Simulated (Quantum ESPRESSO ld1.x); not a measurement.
Results of a calculation; reference values are marked as such.
One sound ld1.x (Quantum ESPRESSO 7.5) input for the radium ion Ra2+ gives E = -24974.930 hartree in 26 iterations:

```
 &input
    zed=88.0,
    iswitch=1,
    rel=1,
    dft='BLYP',
    config='[Rn]',
    prefix='ld1',
    max_out_wfc=37,
    file_charge='ld1.rho',
 /
```

Changed or added lines, one case at a time, and what came of them:

- beta=1.5: harmless. The Broyden-type mixing copes: 22 iterations against 26, same energy.
- rel=3: refused. The program stops in ld1_readin with "wrong rel": rel takes 0, 1 or 2.
- config='[Rn] 5g1': refused. The program stops in el_config with "l not found:G": the config string knows s, p, d and f alone.
- atom='Ra': harmless. atom and zed name the same element, and the result equals that of the sound run.
- config='[Rn] 8s1': refused. The program stops in el_config with "wrong main quantum number": the config string takes n from 1 to 7 alone.
- xmin=-2.0: silently wrong. The mesh starts too far from the nucleus; the run ends without a warning, but the energy is off by +1.097e+04 hartree against the default mesh.
- dx=0.2: silently wrong. The radial step is too large to integrate the orbitals; the run ends without a warning, but the energy is off by -1.465 hartree against the default mesh.
